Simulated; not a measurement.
[closo-3-(CCH)B8H7]2- (C2H8B8²⁻). The state is a singlet with charge -2. Geometry PBE-D4/def2-SVPD.

```xyz
18

B     0.3788   -1.4462    0.4395
B    -1.1065   -0.8322    0.7144
B     0.3102    1.1559   -0.9085
B    -0.3271    0.0823   -1.9538
B     0.2659    0.3625    0.6266
B    -0.7210   -1.2978   -0.9983
B     1.0040   -0.5335   -0.8900
B    -1.3007    0.4196   -0.4635
H     1.0087   -2.3399    0.9905
H    -1.9659   -1.1100    1.5409
H     0.7491    2.2866   -1.0629
H    -0.5149    0.1685   -3.1616
C     0.8066    1.1170    1.8661
C     1.2398    1.7249    2.8578
H     1.6175    2.2543    3.7189
H    -1.2273   -2.2783   -1.5437
H     2.1338   -0.7939   -1.3011
H    -2.3508    1.0604   -0.4711
```

A multiply charged anion in the gas phase is held together partly by the finite basis. At PBE-D4/def2-SVPD, revPBE-D4/def2-TZVPD, PBE0-D4/def2-SVPD, PBE0-D4/def2-TZVPD and others the highest occupied level of the charge -2 singlet lies above zero (up to 3.77 eV). The electron is either unbound and held by the finite basis, or the level is raised by self-interaction error.

**Question.** Estimate the orbital energies around the gap (eV) with PBE-D4/def2-SVPD, revPBE-D4/def2-TZVPD, PBE0-D4/def2-SVPD, PBE0-D4/def2-TZVPD, r2SCAN0-D4/def2-TZVPD.

**Answer.** 
| orbital | PBE-D4/def2-SVPD | revPBE-D4/def2-TZVPD | PBE0-D4/def2-SVPD | PBE0-D4/def2-TZVPD | r2SCAN0-D4/def2-TZVPD |
| --- | --- | --- | --- | --- | --- |
| HOMO−13 | -1.69 | -1.74 | -3.25 | -3.32 | -3.62 |
| HOMO−12 | -1.12 | -1.19 | -2.63 | -2.72 | -3.01 |
| HOMO−11 | -1.03 | -1.11 | -2.56 | -2.65 | -2.93 |
| HOMO−10 | -0.93 | -1.01 | -2.42 | -2.52 | -2.79 |
| HOMO−9 | -0.06 | -0.06 | -1.41 | -1.43 | -1.64 |
| HOMO−8 | 0.33 | 0.37 | -0.92 | -0.93 | -1.09 |
| HOMO−7 | 0.56 | 0.58 | -0.74 | -0.75 | -0.93 |
| HOMO−6 | 0.68 | 0.68 | -0.59 | -0.61 | -0.79 |
| HOMO−5 | 1.04 | 1.04 | -0.18 | -0.19 | -0.35 |
| HOMO−4 | 1.77 | 1.78 | 0.59 | 0.57 | 0.43 |
| HOMO−3 | 1.87 | 1.92 | 0.96 | 0.96 | 0.87 |
| HOMO−2 | 2.28 | 2.31 | 1.27 | 1.26 | 1.16 |
| HOMO−1 | 2.32 | 2.35 | 1.32 | 1.31 | 1.21 |
| HOMO | 3.75 | 3.77 | 2.84 | 2.81 | 2.74 |
| LUMO | 6.15 | 5.18 | 6.64 | 5.63 | 5.95 |
| LUMO+1 | 6.61 | 5.51 | 7.10 | 5.97 | 6.31 |
| LUMO+2 | 6.63 | 5.63 | 7.16 | 6.06 | 6.37 |
| LUMO+3 | 6.72 | 5.75 | 7.24 | 6.19 | 6.51 |
| LUMO+4 | 6.80 | 5.78 | 7.34 | 6.20 | 6.53 |
| LUMO+5 | 6.95 | 5.93 | 7.38 | 6.33 | 6.63 |

Wall-clock times with 18 atoms in the input: PBE-D4/def2-SVPD single point, 10 s; PBE0-D4/def2-SVPD single point, 13 s; revPBE-D4/def2-TZVPD single point, 17 s; PBE0-D4/def2-TZVPD single point, 30 s; r2SCAN0-D4/def2-TZVPD single point, 39 s. They ran on 4 threads of Arm Neoverse N1. Launch command: `dft run in.yaml --threads 4 --pin off --events-out ev --progress --plain --max-ram 8704MiB`. The times give a sense of scale, and aren't a controlled comparison. The hosts were shared, and the program was a development build.
